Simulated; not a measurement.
Reactions of ethane.

Computed with an electronic-structure code on PBE0-D4/def2-TZVP structures; ΔE is electronic, products minus reactants. CCSD(T)/CBS adds triple-zeta CCSD(T) − MP2 to the extrapolated MP2 energy (def2 sets, frozen cores). This one scheme is used for every species. Functionals use def2-TZVPP. For Ga outer-core shells are correlated without core-valence functions, which leaves a few kJ/mol of doubt a bond. Scalar relativity is left out up to krypton. One conformer a species, not always the lowest.

```
                                              reaction  B2PLYP (eV)  CCSD(T)/CBS(def2) (eV)
ethane + `[OH][Ga]([F])[F]` → `C[O][Ga]([F])[F]` + CH₄         0.52                    0.56
         ethane + `CB(C)[SiH3]` → `C[SiH2]B(C)C` + CH₄        -0.46                   -0.48
                 ethane + `CO[Si]O` → `CO[Si]OC` + CH₄         0.59                    0.63
               ethane + `CC(C)CS` → `CC(C)(C)CS` + CH₄        -0.11                   -0.19
```

Largest T1 diagnostic: 0.015, for `[OH][Ga]([F])[F]`.

Wall-clock times of runs on species here: PBE0-D4/def2-TZVP vibrational analysis (7 runs), 1.7 s to 5.2 min each. They ran on 2 to 4 threads of Arm Neoverse V1 or Arm Neoverse V2 (where recorded). Some shared hosts; development build.
